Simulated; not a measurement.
Results of a calculation; reference values are marked as such.
Db4+, configuration [Rn] 5f14 6d1.

Code: a radial shooting solver on a logarithmic mesh with Libxc functionals. Model: Dirac Kohn-Sham, BLYP, spin-unpolarised, spherical densities, point nucleus; open shells fill j = l - 1/2 first.

Energy parts (eV):
total: -1082787.44
kinetic: 1466934.31
electron-nucleus: -2922903.52
Hartree: 390026.08
exchange-correlation: -16844.31

Orbitals (lengths in bohr, moments of r in powers of bohr; <r^-3> diverges for s and p1/2):
orbital,occ.,eigenvalue (eV),<1/r>,<r^2>,<r^-3>,<r>,small-component weight
1s1/2,2,-161866.5,162.0,0.0001742,-,0.01100,1.76e-01
2s1/2,2,-31923.57,42.32,0.002509,-,0.04529,4.28e-02
2p1/2,2,-30876.33,42.04,0.001671,-,0.03589,4.29e-02
2p3/2,4,-23281.11,26.61,0.002825,57770,0.04810,3.38e-02
3s1/2,2,-8412.580,15.02,0.01643,-,0.1191,1.49e-02
3p1/2,2,-7943.867,14.86,0.01456,-,0.1110,1.49e-02
3p3/2,4,-6133.915,10.74,0.02056,15210,0.1328,1.22e-02
3d3/2,4,-5446.454,10.65,0.01516,2743,0.1136,1.21e-02
3d5/2,6,-5114.581,9.961,0.01671,1928,0.1197,1.15e-02
4s1/2,2,-2334.409,6.409,0.07442,-,0.2564,5.69e-03
4p1/2,2,-2116.857,6.274,0.07311,-,0.2530,5.57e-03
4p3/2,4,-1614.856,4.872,0.09805,4314,0.2937,4.54e-03
4d3/2,4,-1287.341,4.702,0.09434,751.0,0.2862,4.32e-03
4d5/2,6,-1201.463,4.458,0.1017,510.8,0.2975,4.09e-03
4f5/2,6,-770.0628,4.232,0.08963,135.5,0.2782,3.74e-03
4f7/2,8,-745.5393,4.141,0.09293,124.3,0.2835,3.65e-03
5s1/2,2,-589.2934,2.930,0.2968,-,0.5149,2.05e-03
5p1/2,2,-497.3673,2.808,0.3136,-,0.5281,1.94e-03
5p3/2,4,-361.5271,2.264,0.4206,1158,0.6119,1.53e-03
5d3/2,4,-231.0190,2.049,0.4943,176.5,0.6598,1.30e-03
5d5/2,6,-211.3128,1.948,0.5361,117.3,0.6872,1.21e-03
5f5/2,6,-63.9783,1.490,0.9255,19.42,0.8828,7.50e-04
5f7/2,8,-60.6226,1.448,0.9802,17.30,0.9076,7.15e-04
6s1/2,2,-122.8585,1.238,1.367,-,1.107,5.29e-04
6p1/2,2,-93.7282,1.116,1.641,-,1.210,4.39e-04
6p3/2,4,-70.3276,0.8902,2.366,186.5,1.454,3.02e-04
6d3/2,1,-39.0153,0.6570,4.191,16.90,1.924,1.64e-04
6d5/2,0,-37.1710,0.6237,4.590,10.92,2.015,1.49e-04
6f5/2,0,-17.0021,0.3329,14.80,0.7305,3.635,4.51e-05
6f7/2,0,-16.8747,0.3303,15.12,0.7023,3.674,4.54e-05
7s1/2,0,-37.9724,0.5078,7.052,-,2.524,1.09e-04
7p1/2,0,-30.7806,0.4471,9.018,-,2.853,8.73e-05
7p3/2,0,-26.5263,0.3896,11.75,37.63,3.257,7.19e-05

The highest occupied level is 6d3/2 at -39.015 eV. For comparison, the ionisation energy in NIST's Atomic Spectra Database is 43 eV (theoretical). In exact Kohn-Sham theory the highest level is minus the ionisation energy, but local and semilocal functionals leave it too shallow, through self-interaction and a potential that decays too fast; potentials with the right tail come closer. Summed over all electrons, <r^2> = 44.44 bohr^2, which gives a Langevin (diamagnetic) susceptibility term of -35.2 x 10^-6 cm^3/mol.

Beside tabulated values, note that spin-unpolarised runs miss the spin-polarisation part of the exchange energy of open shells.

Run time: the run behind this took 0.27 s of wall time on one thread (processor not recorded).
